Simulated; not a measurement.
Cu(NCMe)(N(SiH3)2) (C2H9CuN2Si2) was relaxed with r2SCAN-D4 (def2-SVP) in these states: neutral singlet, neutral triplet. The geometries follow in no particular order.

A:

```xyz
16

Cu    0.0230   -0.0109   -0.0306
N     0.9703   -0.6208   -1.4356
C     1.5823   -1.0168   -2.3441
C     2.3417   -1.5085   -3.4718
H     3.1091   -2.2223   -3.1344
H     2.8383   -0.6721   -3.9873
H     1.6745   -2.0166   -4.1851
N    -0.9384    0.6055    1.3963
Si   -0.3904    2.0583    2.1441
Si   -2.3159   -0.3166    1.8683
H    -1.3969    3.1756    2.0981
H     0.8430    2.5620    1.4506
H    -0.0306    1.8879    3.5949
H    -2.2422   -0.8247    3.2824
H    -2.4567   -1.5223    0.9837
H    -3.6112    0.4424    1.7704
```

B:

```tsv
atom	x (Å)	y (Å)	z (Å)
Cu1	-0.003	-0.494	0.064
N2	-0.279	-1.628	1.411
C3	-0.539	-1.917	2.587
C4	-0.829	-1.064	3.774
H5	-0.099	-1.267	4.574
H6	-1.825	-1.306	4.179
H7	-0.794	0.014	3.516
N8	0.316	0.455	-1.449
Si9	-1.040	0.789	-2.511
Si10	1.983	0.850	-1.829
H11	-1.040	2.233	-2.908
H12	-2.320	0.467	-1.815
H13	-0.947	-0.034	-3.759
H14	2.475	0.013	-2.969
H15	2.847	0.599	-0.638
H16	2.094	2.289	-2.229
```

Judge from the bond lengths which geometry belongs to which state (an estimate).

A is the neutral singlet (N2–C3 1.165 Å, C3–C4 1.446 Å, N8–Si10 1.724 Å); B is the neutral triplet (N2–C3 1.238 Å, C3–C4 1.491 Å, N8–Si10 1.754 Å).

At PBE0-D4/def2-TZVP a singlet lies 3.09 eV below the neutral triplet.

Run times: of two timed runs behind this (r2SCAN-D4/def2-SVP relaxation; inputs of 16 atoms), the shorter took 28 s of wall time and the longer 4.4 min, on 4 threads of Arm Neoverse V2. Launch command: `dft run in.yaml --threads 4 --pin off --events-out ev --progress --plain --max-ram 4787MiB`. The hosts were shared, and the program was a development build.
